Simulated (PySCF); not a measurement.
Magnetic shielding above rings: a mixed set.

NICS is the negative of the GIAO shielding at a point without a nucleus: at the ring centre (0) and 1 Å above and below it (1); zz is the component along the ring normal. Level: GIAO PBE0/pcSseg-1 (PySCF, non-relativistic, gas phase) on the GFN2-xTB geometries, one conformer each. Atom numbers follow the mapped SMILES.

Question: Order these rings by mean NICS(1)zz, lowest (most negative) first (ppm).
A. ring C3–C4–C5–S6–C7–C8 in `[CH2:1]=[CH:2][c:3]1[cH:4][cH:5][s+:6][cH:7][c:8]1[F:9]` (charge +1)
B. ring C4–C5–C6–C7–C8 in `[CH3:1]/[CH:2]=[CH:3]\[C:4]1=[CH:5][CH2:6][CH:7]=[CH:8]1`
C. ring C4–C5–C6–C8–C9 in `[Cl:1][CH:2]([Cl:3])[C@@:4]12[CH2:5][C@H:6]([Cl:7])[CH2:8][C@@H:9]1[CH2:10]2`
D. ring C3–C4–C5–C6–C8 in `[CH:1]#[C:2][C@@H:3]1[CH2:4][CH2:5][C@@H:6]2[CH2:7][C@H:8]12`
E. ring C2–C3–C4–C5–O6–C7 in `[OH:1][C@H:2]1[CH:3]=[CH:4][CH2:5][O:6][CH2:7]1`
F. ring C4–S5–C6–C8–C9 in `[O:1]=[C:2]([F:3])[c:4]1[s:5][c:6]([Cl:7])[cH:8][c:9]1[F:10]`
G. ring C6–C7–C8 in `[CH2:1]=[CH:2][C:3]1=[CH:4][C@@H:5]1[CH:6]1[CH2:7][CH2:8]1`

Answer: G (-22.2), A (-20.5), F (-19.1), B (-11.5), D (-4.7), C (-2.6), E (1.3).

```tsv
SMILES	ring	NICS(0)	NICS(1)	NICS(1)zz	HOMA	rms pucker (Å)	ring atoms with four or more neighbours
C=CC1=C[C@@H]1C1CC1	3-membered carbocycle; formal bonds all single	-44.1	-8.7	-22.2	–	0.00	3
C=Cc1cc[s+]cc1F	6-membered ring with S; formal bonds all aromatic	-7.6	-9.4	-20.5	0.90	0.00	0
O=C(F)c1sc(Cl)cc1F	5-membered ring with S; formal bonds all aromatic	-13.5	-9.7	-19.1	0.85	0.00	0
C/C=C\C1=CCC=C1	5-membered carbocycle; formal bonds 2 double, 3 single	-3.1	-5.7	-11.5	–	0.00	1
C#C[C@@H]1CC[C@@H]2C[C@@H]21	5-membered carbocycle; formal bonds all single	-9.8	-5.6	-4.7	–	0.12	5
ClC(Cl)[C@@]12C[C@H](Cl)C[C@@H]1C2	5-membered carbocycle; formal bonds all single	-7.9	-4.6	-2.6	–	0.10	5
O[C@H]1C=CCOC1	6-membered ring with O; formal bonds 1 double, 5 single	-0.3	-1.8	1.3	–	0.20	3
```

NICS(0) gives another order. The isotropic NICS(1) gives another order. HOMA uses Krygowski's 1993 parameters; it is left out where a ring has a four-coordinate atom, a triple bond, no multiple bond or a kind of bond without parameters. NICS(1) and NICS(1)zz are means over the two faces.

Timing: 7 timed runs behind this (PBE0/pcSseg-1 NMR shielding; inputs of 11 to 19 atoms) took 28 to 97 s of wall time each (median 37 s), on one thread of Arm Neoverse V1 (where recorded). Some hosts were shared with other jobs.
